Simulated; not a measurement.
Someone proposes this structure and relaxes it. H9NSi3 (intended: SMILES [SiH3]N[SiH2][SiH3]), torsions set: Si1-N2-Si3-Si4 = 180 deg, H5-Si1-N2-Si3 = 180 deg, N2-Si3-Si4-H11 = 180 deg.

```xyz
13

Si     1.0369     2.1329    -0.3634
N      0.8214     0.3716    -0.6134
Si    -0.6141    -0.1519     0.3241
Si    -0.9493    -2.3470     0.0617
H      2.2100     2.5898    -1.1227
H      1.2515     2.4152     1.0644
H     -0.1514     2.8557    -0.8405
H      1.6490    -0.0937    -0.1784
H     -0.3758     0.1131     1.7505
H     -1.8096     0.5955    -0.0974
H     -2.1294    -2.7563     0.8373
H      0.2325    -3.0803     0.5385
H     -1.1715    -2.6445    -1.3608
```
Charge 0, spin multiplicity 1.

Q: What does the optimisation end at, by B3LYP (VWN5)-D3(BJ)/def2-TZVP, restricted?

A: After 38 energy evaluations the energy has fallen by 40.01 kJ/mol and the intended bonds are there. The end point (C1): minimum. The set torsions now read 135, -146, 174°.

Final geometry:
Bond lengths (Å): Si1–N2 1.732, Si1–H5 1.483, Si1–H6 1.486, Si1–H7 1.479, N2–Si3 1.736, N2–H8 1.012, Si3–Si4 2.348, Si3–H9 1.489, Si3–H10 1.483, Si4–H11 1.485, Si4–H12 1.487, Si4–H13 1.484; angles (°): N2–Si1–H5 109.4, N2–Si1–H6 113.4, N2–Si1–H7 107.9, H5–Si1–H6 107.5, H5–Si1–H7 110.4, H6–Si1–H7 108.3, Si1–N2–Si3 129.0, Si1–N2–H8 115.3, Si3–N2–H8 115.4, N2–Si3–Si4 110.2, N2–Si3–H9 112.6, N2–Si3–H10 106.8, Si4–Si3–H9 108.7, Si4–Si3–H10 111.0, H9–Si3–H10 107.5, Si3–Si4–H11 111.3, Si3–Si4–H12 109.5, Si3–Si4–H13 110.8, H11–Si4–H12 108.3, H11–Si4–H13 108.8, H12–Si4–H13 108.1.

Another start of this set ends 0.81 kJ/mol lower at this level (same bonds; that end against this one: another conformation, Si–N–Si–Si torsions 17° against 135°; C1). Bonds are judged by distance (1.2 times the sum of covalent radii, 1.32 for bridging hydrogen, 1.5 where pieces are held stiffly; atoms across a flat four-ring of two O, N, S or halogen bridges, and doubly bridged s-block atoms, are not joined).
